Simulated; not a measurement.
Results of a calculation; reference values are marked as such.
Species: the roentgenium ion Rg40+. Configuration: [Xe] 4f14 5d(3/2: 3, 5/2: 0) (not the ground configuration). Code: a radial shooting solver on a logarithmic mesh with Libxc functionals. Model: Dirac Kohn-Sham, PBE, spin-unpolarised, spherical densities, finite nucleus; Fermi nuclear charge, rms radius 6.05 fm (estimated from 0.836 A^(1/3) + 0.57 fm).

Unscreened Slater integrals over Kohn-Sham orbitals (eV). Large and small components are both included. Empty in this configuration: 5d5/2.

\begin{tabular}{lr}
integral & value \\ \hline
F0(5d3/2,5d3/2) & 47.203 \\
F2(5d3/2,5d3/2) & 24.745 \\
F0(5d3/2,5p3/2) & 47.640 \\
F2(5d3/2,5p3/2) & 25.137 \\
G1(5d3/2,5p3/2) & 31.802 \\
G3(5d3/2,5p3/2) & 20.417 \\
F0(5d3/2,5p1/2) & 50.463 \\
G1(5d3/2,5p1/2) & 30.023 \\
F0(5d3/2,5s1/2) & 50.617 \\
G2(5d3/2,5s1/2) & 23.351 \\
F0(5d3/2,5d5/2) & 46.491 \\
F2(5d3/2,5d5/2) & 24.351 \\
G2(5d3/2,5d5/2) & 24.165 \\
G4(5d3/2,5d5/2) & 16.790 \\
F0(5p3/2,5p3/2) & 48.126 \\
F2(5p3/2,5p3/2) & 25.662 \\
F0(5p3/2,5p1/2) & 51.034 \\
G2(5p3/2,5p1/2) & 23.371 \\
F0(5p3/2,5s1/2) & 51.198 \\
G1(5p3/2,5s1/2) & 30.212 \\
F0(5p3/2,5d5/2) & 46.907 \\
F2(5p3/2,5d5/2) & 24.705 \\
G1(5p3/2,5d5/2) & 31.344 \\
G3(5p3/2,5d5/2) & 20.053 \\
F0(5p1/2,5p1/2) & 54.988 \\
F0(5p1/2,5s1/2) & 55.191 \\
G1(5p1/2,5s1/2) & 37.726 \\
F0(5p1/2,5d5/2) & 49.521 \\
G3(5p1/2,5d5/2) & 17.666 \\
F0(5s1/2,5s1/2) & 55.410 \\
F0(5s1/2,5d5/2) & 49.666 \\
G2(5s1/2,5d5/2) & 21.439 \\
F0(5d5/2,5d5/2) & 45.827 \\
F2(5d5/2,5d5/2) & 24.059 \\
F4(5d5/2,5d5/2) & 16.705 \\
\end{tabular}

The run behind this took 0.14 s (wall time) on one thread (processor not recorded).
